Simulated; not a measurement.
Charge is removed step by step from the 7p up level of Lr, starting from [Rn] 5f14 7s2 7p(up 1, down 0). Calculated with a radial shooting solver on a logarithmic mesh with Libxc functionals: scalar-relativistic Kohn-Sham, PBE, spin-polarised, spherical densities, finite nucleus; Fermi nuclear charge, rms radius 5.95 fm (estimated from 0.836 A^(1/3) + 0.57 fm).

removed (e),E - E(0) (eV),eigenvalue (eV),E minus straight line (eV)
0,0.000,-2.120,0.000
0.25,0.644,-3.042,-0.358
0.5,1.523,-3.996,-0.482
0.75,2.643,-4.975,-0.364
1,4.009,-5.958,0.000

Removing the whole electron costs 4.009 eV by Delta-SCF, against 2.120 eV from minus the eigenvalue at the starting occupation. Slater's transition state (half an electron removed) gives 3.996 eV. Integrating minus the eigenvalue over the occupation (Janak's theorem) gives 4.011 eV. In this scalar-relativistic scheme the density is built from large components alone, so the theorem holds only approximately. The mean slope of the eigenvalue, de/dn, is 3.84 eV per electron. Ionisation energy of Lr in the NIST Atomic Spectra Database: 4.96 eV (measured).

Beside tabulated values, note that scalar-relativistic runs lack spin-orbit coupling.

Time and hardware: 5 timed runs behind this took 0.35 to 0.37 s of wall time each (median 0.36 s), on one thread (processor not recorded).
